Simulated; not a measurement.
Problem. Charge is removed step by step from the 5d5/2 level of neutral rhenium, starting from [Xe] 4f14 5d(3/2: 4, 5/2: 1) 6s2. All-electron calculation, Dirac Kohn-Sham, LDA (Slater exchange, Perdew-Wang correlation), spin-unpolarised, spherical densities, finite nucleus; Fermi nuclear charge, rms radius 5.3698 fm. Program: a radial shooting solver on a logarithmic mesh with Libxc functionals. At the starting occupation the eigenvalue is -5.009 eV. Estimate the energy to remove one whole electron from this level, the eigenvalue at the end, and how far E(n) bends from a straight line.

Solution. Delta-SCF 9.564 eV; final eigenvalue -14.417 eV; the deviation from the straight line is -1.178 eV at 0.5 electron removed, the largest on the grid computed. Slater's transition state (half an electron removed) gives 9.489 eV. Integrating minus the eigenvalue over the occupation (Janak's theorem) gives 9.564 eV. The mean slope of the eigenvalue, de/dn, is 9.41 eV per electron.

Timing: 9 timed runs behind this took 0.21 to 0.23 s of wall time each (median 0.22 s), on one thread (processor not recorded).
